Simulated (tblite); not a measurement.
Input of a run (GFN2-xTB geometry optimisation, gas phase (tblite 0.8.0)), started from a force field or distance geometry:
```
{"job": {"kind": "relax", "xc": "GFN2-xTB", "basis": "xTB"}, "charge": 0, "multiplicity": 1}
C      3.860500     0.127100    -0.055400
C      2.588700    -0.272300     0.065200
C      2.144800    -1.649100     0.389500
C      0.805000    -1.616200     0.416800
C      0.322700    -0.276600     0.157000
C     -1.098400     0.145300     0.102700
C     -1.395300     1.467200    -0.173500
C     -2.699600     1.904300    -0.216400
N     -3.686500     1.003400     0.006200
C     -3.431200    -0.288700     0.280600
C     -2.121500    -0.769700     0.335200
C      1.368600     0.536500    -0.059600
H      4.698000    -0.512400     0.066600
H      4.005000     1.195800    -0.292800
H      2.782300    -2.490900     0.551400
H      0.228600    -2.521200     0.650900
H     -0.624500     2.220600    -0.354800
H     -2.902100     2.936600    -0.439700
H     -4.281000    -0.934400     0.450900
H     -1.890000    -1.798200     0.558800
H      1.316800     1.609700    -0.285200
```

Output (eV, eV/Å):
```
step      E/eV     max force
  0    -842.91324    2.354
  1    -843.07463    0.969
  2    -843.12496    0.811
  3    -843.18783    0.437
  4    -843.20392    0.383
  5    -843.21307    0.251
  6    -843.22059    0.221
  7    -843.22735    0.177
  8    -843.23065    0.152
  9    -843.23324    0.100
 10    -843.23499    0.131
 11    -843.23627    0.101
 12    -843.23736    0.107
 13    -843.23846    0.090
 14    -843.23932    0.070
 15    -843.23986    0.057
 16    -843.24025    0.044
 17    -843.24064    0.063
 18    -843.24104    0.058
 19    -843.24146    0.058
 20    -843.24197    0.056
 21    -843.24268    0.081
 22    -843.24356    0.068
 23    -843.24435    0.065
 24    -843.24493    0.056
 25    -843.24543    0.057
 26    -843.24604    0.069
 27    -843.24667    0.058
 28    -843.24707    0.033
 29    -843.24723    0.020
 30    -843.24729    0.019
 31    -843.24732    0.013
 32    -843.24734    0.010
```

Question: Summarise the run.

Answer: The energy falls by 7.7 kcal/mol over 32 L-BFGS steps, the largest force on an atom goes from 2.35 to 0.010 eV/Å, and the atoms move by 0.081 Å rms after alignment. Among the bonds, C5–C6 and C8–N9 change most and about equally (-0.031 Å). Bonds longer at the end by more than 0.005 Å: 8 of 22; shorter: 10. Among the angles that change most is N9–C8–H18, from 122.4° to 115.4°. The energy never rose by more than 1e-5 eV on the way. The first step brought 48 % of the lowering.

Question: What are the final bond lengths?

Answer: C1=C2 1.336 Å, C2–C3 1.462 Å, C3=C4 1.340 Å, C4–C5 1.469 Å, C5–C6 1.452 Å, C6–C7 1.400 Å, C7–C8 1.382 Å, C8–N9 1.324 Å, N9–C10 1.322 Å, C10–C11 1.383 Å, C5=C12 1.358 Å, C2–C12 1.455 Å, C6–C11 1.398 Å, C1–H13 1.077 Å, C1–H14 1.078 Å, C3–H15 1.074 Å, C4–H16 1.074 Å, C7–H17 1.078 Å, C8–H18 1.083 Å, C10–H19 1.083 Å, C11–H20 1.078 Å, C12–H21 1.073 Å. Numbering counts from 1 in the input's order; the species is `C=C1C=CC(c2ccncc2)=C1`.

The run took 0.23 s on one thread, Arm Neoverse V2 (aarch64), shared host with 32 logical CPUs at a one-minute load of 12.

GFN2-xTB frequencies show an imaginary mode (42i cm⁻¹), so the point is no minimum at that level.

The values belong to the conformer `[CH2:1]=[C:2]1[CH:3]=[CH:4][C:5]([c:6]2[cH:7][cH:8][n:9][cH:10][cH:11]2)=[CH:12]1`: C4–C5–C6–C7 180°.

These are computed values.
